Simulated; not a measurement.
Basis sets compared for Ru(C5H4Et)2 (C14H18Ru). Total charge 0; singlet. Geometry r2SCAN-D4/def2-SVP. The program on 2 threads of AMD EPYC 7R13 on a shared host and a share (18 GiB) of an NVIDIA H100 80GB HBM3; times are rough, and most runs start from earlier orbitals.

Cartesian coordinates in Å:
```
C -0.117 2.169 0.116
C 0.469 3.172 -0.833
C 0.145 4.613 -0.425
C 0.495 1.678 1.323
C -0.437 0.812 1.988
C -1.636 0.766 1.200
C -1.440 1.603 0.051
C 0.113 -2.169 -0.118
C -0.546 -3.175 0.779
C -0.238 -4.615 0.358
C 1.447 -1.647 0.022
C 1.723 -0.791 -1.097
C 0.562 -0.782 -1.941
C -0.426 -1.632 -1.340
Ru 0.029 0.001 0.021
H 1.562 3.031 -0.879
H 0.088 2.975 -1.850
H 0.539 4.835 0.580
H -0.944 4.779 -0.397
H 0.583 5.338 -1.130
H 1.500 1.925 1.669
H -0.267 0.287 2.929
H -2.537 0.200 1.436
H -2.167 1.786 -0.742
H -0.214 -3.007 1.818
H -1.637 -3.006 0.772
H 0.847 -4.808 0.382
H -0.584 -4.808 -0.670
H -0.728 -5.342 1.026
H 2.130 -1.868 0.844
H 2.651 -0.248 -1.277
H 0.454 -0.231 -2.876
H -1.420 -1.842 -1.739
```

In the def2 sets Ru takes a core potential; there is no spin–orbit coupling. Single mean-field runs in def2-TZVP are fitted with def2-universal-jkfit. Another isomer (singlet) lies 0.30 eV lower at PBE0-D4/def2-TZVP; other spin states weren't run for this one.

Binding counts from free atoms (C triplet, Ru quintet, H doublet) in the same basis, without a counterpoise term.

```json
{"level": "PBE-D4/def2-SVP", "functions": "317", "energy (Eh)": "-638.2496", "HOMO (eV)": "-4.49", "LUMO (eV)": "-0.50", "binding per atom (eV)": "4.92", "wall time": "2.8 s"}
{"level": "PBE0-D4/def2-SVP", "functions": "317", "energy (Eh)": "-638.2813", "HOMO (eV)": "-5.81", "LUMO (eV)": "0.63", "binding per atom (eV)": "4.83", "wall time": "7 s"}
```

Question: Estimate the rows for PBE-D4/def2-TZVP (with forces), PBE0-D4/def2-TZVP.

Answer: 
```json
{"level": "PBE-D4/def2-TZVP (with forces)", "functions": "582", "energy (Eh)": "-638.8518", "HOMO (eV)": "-4.53", "LUMO (eV)": "-0.60", "binding per atom (eV)": "4.86", "wall time": "5.5 s"}
{"level": "PBE0-D4/def2-TZVP", "functions": "582", "energy (Eh)": "-638.8747", "HOMO (eV)": "-5.85", "LUMO (eV)": "0.54", "binding per atom (eV)": "4.77", "wall time": "4 s"}
```
